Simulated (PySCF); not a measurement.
**Si2GeH8NClO**

The system: Si2GeH8NClO, a small molecule; neutral, singlet. The structure, one conformer, was relaxed in the gas phase by PBE0-D3(BJ)/def2-SVP. No frequency run checks that it is a minimum.

SMILES: N[Si](Cl)([GeH3])O[SiH3]

| atom | x (Å) | y (Å) | z (Å) |
| --- | --- | --- | --- |
| Si1 | -0.457 | 0.217 | -0.475 |
| Ge2 | 1.307 | 1.790 | -0.619 |
| Cl3 | -0.155 | -1.143 | -2.048 |
| N4 | -1.973 | 1.000 | -0.507 |
| O5 | -0.411 | -0.696 | 0.898 |
| Si6 | 0.243 | -2.139 | 1.421 |
| H7 | 2.660 | 1.062 | -0.685 |
| H8 | 1.146 | 2.637 | -1.896 |
| H9 | 1.307 | 2.736 | 0.595 |
| H10 | -2.811 | 0.490 | -0.246 |
| H11 | -2.166 | 1.711 | -1.203 |
| H12 | 1.672 | -2.243 | 1.002 |
| H13 | -0.527 | -3.290 | 0.869 |
| H14 | 0.157 | -2.148 | 2.908 |

Shieldings: GIAO PBE0/pcSseg-1. Shifts are against computed references at the same level: H TMS (σ 31.27 ppm), Si TMS (σ 352.0 ppm). Core levels by delta-SCF with SCAN, pcX-2 on the ionised atom and pcseg-1 elsewhere, spin-free X2C (2p3/2 is the spin-free 2p value less a third of a first-order spin-orbit splitting); from the vacuum level, for chosen atoms.

Problem. Give the shieldings and core levels atom by atom.

Solution. 
```
      atoms                bonded to  σ (ppm)  δ (ppm)  core level (eV)
        Si1  1 Cl + 1 Ge + 1 N + 1 O    354.9     -2.9     2p3/2 108.00
        Ge2               1 Si + 3 H   1681.0        -                -
        Cl3                     1 Si    790.2        -     2p3/2 205.40
         N4               1 Si + 2 H    218.4        -        1s 405.03
         O5                     2 Si    275.5        -        1s 537.98
        Si6                1 O + 3 H    388.2    -36.2     2p3/2 107.64
   H7 H8 H9                     1 Ge    27.78     3.48                -
        H10                      1 N    29.82     1.45                -
        H11                      1 N    30.25     1.02                -
H12 H13 H14                     1 Si    26.29     4.98                -
```

Values are those of this one static structure, with the three H of a rotating XH3 group averaged; atoms that internal rotation interchanges would show their mean in an NMR spectrum.

Problem. Which of Si1, Si6 holds its core electrons tightest, and by how much against the loosest?

Solution. Si1 (bonded to 1 Cl + 1 Ge + 1 N + 1 O), by 0.37 eV over Si6 (bonded to 1 O + 3 H).

Problem. By CAM-B3LYP/def2-SVPD (TDDFT singlets, Tamm-Dancoff triplets, ionisation by delta-SCF), where does absorption start, and what does vertical ionisation take?

Solution. The lowest singlet lies at 6.88 eV (f 0.041), the strongest of the first 6 at 7.30 eV (f 0.139), the lowest triplet at 6.27 eV; vertical ionisation takes 9.92 eV.

Shieldings and excitations lack spin-orbit coupling, which matters at and next to atoms heavier than Zn.

Time and hardware: 3 timed runs behind this (inputs of 14 atoms) took 39 s to 5.3 min of wall time each, on one thread of Arm Neoverse V2. Among them: PBE0/pcSseg-1 NMR shielding, 39 s; TDDFT CAM-B3LYP/def2-SVPD, 5.3 min. The times give a sense of scale, and aren't a controlled comparison. The hosts were shared with other jobs.
